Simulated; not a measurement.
Reactions of C$_{3}$H$_{2}$F$_{6}$, SMILES `FC(F)C(F)(F)C(F)F`.

Isolated molecules relaxed with PBE0-D4/def2-TZVP; ΔE leaves out vibrations. CBS: MP2 limit from def2 TZ/QZ plus the TZ coupled-cluster correction, frozen cores. This one scheme is used for every species, atoms too. Functionals use def2-TZVPP. No spin–orbit coupling; open shells (•) take unrestricted orbitals. Spin–orbit coupling would lower the free atoms: a little for C, F. Each species was taken in one conformer, which may not be the lowest.

```csv
reaction,ωB97M-V (eV),CCSD(T)/def2-SVP (eV),PBE0-D4 (eV),CCSD/CBS(def2) (eV),CCSD(T)/CBS(def2) (eV)
`FC(F)C(F)(F)C(F)F` + H₂O → `OC(F)F` + `FC(F)C(F)F`,-0.19,-0.29,-0.24,-0.15,-0.13
`FC(F)C(F)(F)C(F)F` → `FC(F)C(F)(F)F` + `[CH]F`,3.62,3.61,3.85,3.60,3.63
`FC(F)C(F)(F)C(F)F` → `FC(F)(F)CC(F)(F)F`,-1.12,-1.25,-1.13,-1.08,-1.08
`FC(F)C(F)(F)C(F)F` + `C=C(F)C(F)F` → `F/C(=C/C(F)F)C(F)F` + `FC(F)C(F)F`,0.07,0.12,0.01,0.05,0.05
`FC(F)C(F)(F)C(F)F` + H₂ → `FC(F)C(F)F` + `FCF`,-0.47,-0.40,-0.54,-0.58,-0.52
`FC(F)C(F)(F)C(F)F` → `F[C]F` + `FC(F)C(F)F`,2.46,2.58,2.66,2.49,2.50
`FC(F)C(F)(F)C(F)F` + H₂O → `OC(F)(C(F)F)C(F)F` + H–F,-0.19,-0.29,-0.20,-0.20,-0.22
`FC(F)C(F)(F)C(F)F` + H–F → `FC(F)C(F)(F)F` + `FCF`,-0.04,-0.14,-0.06,0.04,0.06
`FC(F)C(F)(F)C(F)F` → 3 C• + 6 F• + 2 H•,46.63,44.17,46.75,45.32,46.35
`FC(F)C(F)(F)C(F)F` + HCl → `FC(F)Cl` + `FC(F)C(F)F`,0.25,0.42,0.19,0.27,0.27
```

Largest T1 diagnostic: 0.018, for `[CH]F`.

Wall times of runs on species here (2 to 12 atoms): CCSD(T)/def2-SVP single point (16 runs), 0.1 s to 3.5 min each on 2 to 5 threads, plus one NVIDIA H100 GPU for 4 of the runs; PBE0-D4/def2-TZVP vibrational analysis (16 runs), 0.15 s to 2.7 min each on 2 to 5 threads, plus one NVIDIA H100 GPU for 4 of the runs. They ran on various AMD EPYC and Arm Neoverse processors (where recorded). Some hosts and some GPUs were shared, and the program was a development build.
